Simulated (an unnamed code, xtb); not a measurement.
Final energies of [H7O7Si2]+ (drawn as O[Si](O)(O)O[Si](O)(O)[OH2+]), multiplicity 1 in kcal/mol relative to the start "every atom displaced at random, sigma 0.10 A", each level at its own relaxed geometry (xtb for GFN2-xTB, else the unnamed code in def2-SVP; the unnamed code runs restricted). A star marks a level that ends at another structure (bonds, symmetry or shape) than PBE0. A few starts can't show that the lowest structure is among them.

PBE started from a stationary point reached with GFN2-xTB; PBE0 started from a stationary point reached with GFN2-xTB, and so inherits that basin.

The structure taken as zero, at PBE0/def2-SVP:

```xyz
16

O      1.3400     2.1788    -1.1761
Si     0.3372     0.9062    -1.1808
O      1.3898    -0.4319    -1.0745
O     -0.7250     0.7855    -2.3932
O     -0.5142     0.6903     0.2159
Si    -0.8116    -0.4787     1.3061
O     -2.0312    -1.4936     1.0252
O     -0.7477    -0.0016     2.8408
O      0.5610    -1.5300     0.9152
H      1.0487     3.0734    -1.3814
H      2.2890    -0.3615    -1.4234
H     -0.5096     0.9882    -3.3089
H     -2.8767    -1.4239     1.4826
H     -0.2809     0.7865     3.1379
H      0.4592    -2.4921     0.9915
H      1.0722    -1.1955     0.0229
```
Charge +1, spin multiplicity 1.

```tsv
start	ends at PBE0 as	GFN2-xTB	PBE	PBE0
every atom displaced at random, sigma 0.10 A	same bonds (C1)	0.0	0.0	0.0
positions of Si2 and O7 exchanged	complex of H5O6Si2 + H2O (closest contact O···H 1.5 Å, total charge +1), O.[H]/[Si-]=[O+]/[Si](O)(O)[O+](O)O (C1)	238.7*	257.9	276.3
```

* positions of Si2 and O7 exchanged, GFN2-xTB: complex of H3O3Si2 + H2O3 + H2O (closest contact O···H 1.5 Å, total charge +1) (C1).

positions of Si2 and O7 exchanged at PBE0: Which piece holds the charge is not read from the run.
positions of Si2 and O7 exchanged at PBE0: Distances between the pieces and their soft modes are only loosely converged.
